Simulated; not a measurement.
Task: These are the eigenvalues of the occupied orbitals of an atom or ion with whole-number occupations (eV). Calculated with a radial shooting solver on a logarithmic mesh with Libxc functionals: scalar-relativistic Kohn-Sham, SCAN, spin-unpolarised, spherical densities, finite nucleus; meta-GGA in the generalised Kohn-Sham scheme; Fermi nuclear charge, rms radius of each element as measured or else 0.836 A^(1/3) + 0.57 fm.

| orbital | eigenvalue |
|---|---|
| 1s | -165866.4 |
| 2s | -32922.81 |
| 2p | -25656.23 |
| 3s | -8699.010 |
| 3p | -6737.445 |
| 3d | -5398.654 |
| 4s | -2411.162 |
| 4p | -1773.531 |
| 4d | -1260.970 |
| 4f | -764.6572 |
| 5s | -587.1153 |
| 5p | -379.8204 |
| 5d | -198.2855 |
| 6s | -91.9193 |
| 6p | -42.1990 |
| 5f | -32.0884 |
| 7s | -7.5032 |
| 6d | -4.6642 |

Which element is it, and in what charge state? The configuration may be excited.

Result: Z = 106, seaborgium, charge 0: Sg in [Hg] 5f14 6p5 6d5 7s2. The list shows which subshells hold electrons but not how many an open one holds; the 1s level, -6095.5 hartree, gives Z - s = 110.4 by -(Z - s)^2/2, which with screening and relativity narrows Z to a few neighbours, and the depths of the outer levels then fix element, charge and occupations together.

Cost: the run behind this took 0.18 s of wall time on one thread (processor not recorded).
